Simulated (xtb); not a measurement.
xtb input (GFN1-xTB):

```bash
xtb mol.xyz --gfn 1 --opt tight --chrg 0 --uhf 1
```
mol.xyz:
```
3

In     0.00000000     0.00000000     0.00000000
O     -0.00000000    -0.00000000    -1.87774827
O      0.00000000     0.00000000     1.87774827
```

Output:

```
           -------------------------------------------------
          |                Calculation Setup                |
           -------------------------------------------------

           -------------------------------------------------
          |                 G F N 1 - x T B                 |
           -------------------------------------------------

        Reference                      10.1021/acs.jctc.7b00118
      * Hamiltonian:
        H0-scaling (s, p, d)           1.850000    2.250000    2.000000
        zeta-weighting                 0.000000
      * Dispersion:
        s8                             2.400000
        a1                             0.630000
        a2                             5.000000
        s9                             0.000000
      * Repulsion:
        kExp                           1.500000
        rExp                           1.000000
      * Coulomb:
        alpha                          2.000000
        third order                    atomic
        anisotropic                    false
      * Halogen bond correction:
        rad-scale                      1.300000
        damping                        0.440000

          ...................................................
          :                      SETUP                      :
          :.................................................:
          :  # basis functions                  18          :
          :  # atomic orbitals                  17          :
          :  # shells                            7          :
          :  # electrons                        15          :
          :  # halogen bonds                     0          :
          :  max. iterations                   250          :
          :  Hamiltonian                  GFN1-xTB          :
          :  restarted?                      false          :
          :  GBSA solvation                  false          :
          :  PC potential                    false          :
          :  electronic temp.          300.0000000     K    :
          :  accuracy                    1.0000000          :
          :  -> integral cutoff          0.2500000E+02      :
          :  -> integral neglect         0.1000000E-07      :
          :  -> SCF convergence          0.1000000E-05 Eh   :
          :  -> wf. convergence          0.2000000E-04 e    :
          :  Broyden damping             0.4000000          :
          :  net charge                          0          :
          :  unpaired electrons                  1          :
          ...................................................

 iter      E             dE          RMSdq      gap      omega  full diag
   1    -10.7066575 -0.107067E+02  0.393E+00    4.50       0.0  T
   2    -10.7154193 -0.876173E-02  0.272E+00    4.80       1.0  T
   3    -10.7155222 -0.102988E-03  0.866E-01    4.68       1.0  T
   4    -10.7159138 -0.391587E-03  0.130E-02    4.73       4.4  T
   5    -10.7159146 -0.713779E-06  0.164E-03    4.74      35.1  T
   6    -10.7159146 -0.558311E-08  0.426E-04    4.74     135.7  T
   7    -10.7159146 -0.518181E-09  0.430E-07    4.74  100000.0  T
[...]
         8        1.5001           -0.4954540             -13.4820 (HOMO)
         9                         -0.3184585              -8.6657 (LUMO)
        10                         -0.1727142              -4.6998
        11                         -0.1727142              -4.6998
        12                         -0.1587784              -4.3206
        13                         -0.1587784              -4.3206
       ...                                ...                  ...
        17                          0.6362432              17.3131
      -------------------------------------------------------------
                  HL-Gap            0.1769954 Eh            4.8163 eV
             Fermi-level           -0.4512049 Eh          -12.2779 eV

 SCC (total)                   0 d,  0 h,  0 min,  0.001 sec
 SCC setup                      ...        0 min,  0.000 sec (  2.603%)
 Dispersion                     ...        0 min,  0.000 sec (  0.603%)
 classical contributions        ...        0 min,  0.000 sec (  0.251%)
 integral evaluation            ...        0 min,  0.000 sec ( 36.368%)
 iterations                     ...        0 min,  0.000 sec ( 14.032%)
 molecular gradient             ...        0 min,  0.000 sec ( 41.906%)
 printout                       ...        0 min,  0.000 sec (  3.459%)

         :::::::::::::::::::::::::::::::::::::::::::::::::::::
         ::                     SUMMARY                     ::
         :::::::::::::::::::::::::::::::::::::::::::::::::::::
         :: total energy             -10.697209994372 Eh    ::
         :: gradient norm              0.000000032706 Eh/a0 ::
         :: HOMO-LUMO gap              4.816290469971 eV    ::
         ::.................................................::
         :: SCC energy               -10.717062877281 Eh    ::
         :: -> electrostatic           0.072970505409 Eh    ::
         :: repulsion energy           0.020318775986 Eh    ::
         :: dispersion energy         -0.000465893077 Eh    ::
         :: halogen bond corr.         0.000000000000 Eh    ::
         :: add. restraining           0.000000000000 Eh    ::
         :: total charge               0.000000000011 e     ::
         :::::::::::::::::::::::::::::::::::::::::::::::::::::

           -------------------------------------------------
          |                Property Printout                |
           -------------------------------------------------

    * Orbital Energies and Occupations

         #    Occupation            Energy/Eh            Energy/eV
      -------------------------------------------------------------
         1        2.0000           -0.7656377             -20.8341
         2        2.0000           -0.7420518             -20.1923
         3        2.0000           -0.6219610             -16.9244
         4        2.0000           -0.5121479             -13.9363
         5        2.0000           -0.5121479             -13.9363
         6        1.9998           -0.5037116             -13.7067
         7        1.5001           -0.4954540             -13.4820
         8        1.5001           -0.4954540             -13.4820 (HOMO)
         9                         -0.3184585              -8.6657 (LUMO)
        10                         -0.1727142              -4.6998
        11                         -0.1727142              -4.6998
        12                         -0.1587784              -4.3206
        13                         -0.1587784              -4.3206
        14                         -0.1326944              -3.6108
        15                         -0.0960806              -2.6145
        16                         -0.0960806              -2.6145
        17                          0.6362432              17.3131
      -------------------------------------------------------------
                  HL-Gap            0.1769954 Eh            4.8163 eV
             Fermi-level           -0.4512049 Eh          -12.2779 eV

  Mulliken/CM5 charges         n(s)   n(p)   n(d)
     1In    0.81173  0.95271   1.361  0.733  0.094
     2O    -0.40587 -0.47636   1.772  4.634  0.000
     3O    -0.40587 -0.47636   1.772  4.634  0.000

Wiberg/Mayer (AO) data.
largest (>0.10) Wiberg bond orders for each atom

 ---------------------------------------------------------------------------
     #   Z sym  total        # sym  WBO       # sym  WBO       # sym  WBO
 ---------------------------------------------------------------------------
     1  49 In   2.283 --     3 O    1.142     2 O    1.142
     2   8 O    1.684 --     1 In   1.142     3 O    0.542
     3   8 O    1.684 --     1 In   1.142     2 O    0.542
 ---------------------------------------------------------------------------

Topologies differ in total number of bonds
Writing topology from bond orders to xtbtopo.mol

 dipole moment from electron density (au)
     X       Y       Z
   0.0000  -0.0000   0.0000  total (Debye):    0.000

           -------------------------------------------------
          |                Geometry Summary                 |
           -------------------------------------------------

      molecular mass/u    :      146.8168965
   center of mass at/Å    :        0.0000000      -0.0000000       0.0000000
Note: The following floating-point exceptions are signalling: IEEE_UNDERFLOW_FLAG IEEE_DENORMAL
normal termination of xtb
  moments of inertia/u·Å² :        0.3653242E-27   0.1119478E+03   0.1119478E+03
rotational constants/cm⁻¹ :        0.4614430E+29   0.1505847E+00   0.1505847E+00

optimized geometry written to: xtbopt.xyz

           -------------------------------------------------
          | TOTAL ENERGY              -10.697209994372 Eh   |
          | GRADIENT NORM               0.000000032706 Eh/α |
          | HOMO-LUMO GAP               4.816290469971 eV   |
           -------------------------------------------------

------------------------------------------------------------------------
------------------------------------------------------------------------
 total:
 SCF:
 ANC optimizer:
```
